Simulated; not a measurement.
Question: Isoelectronic series with 44 electrons, each ion in its NIST ground configuration. Method: Dirac Kohn-Sham, PBEsol, spin-unpolarised, spherical densities, point nucleus; open shells fill j = l - 1/2 first; computed with a radial shooting solver on a logarithmic mesh with Libxc functionals. Total energies (hartree) and mean radii <r> (bohr) (* marks an orbital that is empty in some or all of the ions):

ion,configuration,E (hartree),5s1/2*,4d5/2,4d3/2,4p3/2
Ru,[Kr] 4d7 5s1,-4529.23438,3.361,1.718,1.689,1.139
Ag3+,[Kr] 4d8,-5312.30080,2.324,1.254,1.241,0.9963
Sn6+,[Kr] 4d8,-6166.49774,1.831,1.011,1.001,0.8749
I9+,[Kr] 4d8,-7092.58847,1.536,0.8602,0.8519,0.7792
Pr15+,[Kr] 4d8,-9165.1938,1.180,0.6727,0.6654,0.6399
Sm18+,[Kr] 4d8,-10314.6286,1.061,0.6087,0.6017,0.5876
Tb21+,[Kr] 4d8,-11541.7734,0.9638,0.5565,0.5496,0.5432
Er24+,[Kr] 4d8,-12848.6175,0.8835,0.5130,0.5061,0.5051
Lu27+,[Kr] 4d8,-14237.3945,0.8154,0.4760,0.4692,0.4720
W30+,[Kr] 4d8,-15710.6132,0.7568,0.4442,0.4373,0.4429
Ir33+,[Kr] 4d8,-17271.0974,0.7057,0.4164,0.4095,0.4171
Hg36+,[Kr] 4d8,-18922.0349,0.6606,0.3920,0.3850,0.3941
Bi39+,[Kr] 4d8,-20667.0389,0.6205,0.3703,0.3632,0.3734
Rn42+,[Kr] 4d8,-22510.2256,0.5845,0.3509,0.3437,0.3547
Ac45+,[Kr] 4d8,-24456.3126,0.5520,0.3335,0.3261,0.3378
U48+,[Kr] 4d8,-26510.7449,0.5224,0.3177,0.3102,0.3223
Am51+,[Kr] 4d8,-28679.8594,0.4952,0.3033,0.2957,0.3081
Cf54+,[Kr] 4d8,-30971.1032,0.4703,0.2902,0.2824,0.2950
Md57+,[Kr] 4d8,-33393.3268,0.4471,0.2781,0.2702,0.2829
Rf60+,[Kr] 4d8,-35957.1904,0.4256,0.2670,0.2589,0.2717

Estimate the row of Ba12+ ([Kr] 4d8).

Answer: E (hartree) -8091.7011; 5s1/2* 1.332; 4d5/2 0.7535; 4d3/2 0.7459; 4p3/2 0.7026.

Run times: 21 timed runs behind this needed 0.11 to 2.9 s of wall time each (median 0.12 s), on one thread of Arm Neoverse V2. The hosts were shared with other jobs.
